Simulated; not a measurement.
Ideal-gas functions of CH$_{5}$Al$_{2}$N (`[AlH2][N]1[CH2][AlH]1`) at 298.15 K and 1 bar, from a frequency run at PBE0-D4/def2-TZVP.

Molar mass 85.02 g/mol, point group Cs (symmetry number 1), electronic degeneracy 1, moments of inertia 41.099, 192.51, 230.373 u Å². Harmonic wavenumbers (cm⁻¹, unscaled): 89, 132, 220, 439, 444, 502, 536, 602, 666, 682, 771, 793, 1071, 1095, 1130, 1461, 1911, 1917, 1988, 3068, 3129.

Use S(trans) = R[1.5 ln M + 2.5 ln T − 1.1517]; rotational temperatures θ = 24.2544 K / I; S(rot) = R[ln(√π/σ · √(T³/θAθBθC)) + 1.5]; for each mode x = 1.438777 ν̃/T, S = R[x/(eˣ − 1) − ln(1 − e⁻ˣ)] and H = RT x/(eˣ − 1); 1 cm⁻¹ = 0.0119627 kJ/mol; R = 8.31446 J/(mol·K).

**Question.** By hand: the entropy, in J/(mol·K).

**Answer.** Translation 164.3. Rotation: θ = 0.5901, 0.126, 0.1053 K, giving 108.5. Vibration, mode by mode: 15.41, 12.20, 8.20, 3.47, 3.41, 2.73, 2.40, 1.87, 1.46, 1.37, 0.97, 0.89, 0.29, 0.27, 0.23, 0.06, 0.01, 0.01, 0.01, 0.00, 0.00, in all 55.3. Electronic 0.0. Sum 328.1 J/(mol·K).

**Question.** By hand: H − E and G − E in kJ/mol, counted from the electronic energy.

**Answer.** Zero-point energy ½ × 22646 × 0.0119627 = 135.5; thermal vibration 9.4; translation, rotation and pV give 4 RT = 9.9. H − E = 154.8 kJ/mol, and G − E = 154.8 − 298.15 × 328.1/1000 = 57.0 kJ/mol.

Vibration gives 17 % of the entropy, 27.6 J/(mol·K) of it from the modes under 150 cm⁻¹: soft modes count most, and the harmonic formula is weakest for them.

Wall times of runs on this molecule (9 atoms): PBE0-D4/def2-TZVP relaxation, 30 s; PBE0-D4/def2-TZVP vibrational analysis, 2.3 min. They ran on 2 threads of Arm Neoverse V2. The hosts were shared, and the program was a development build.
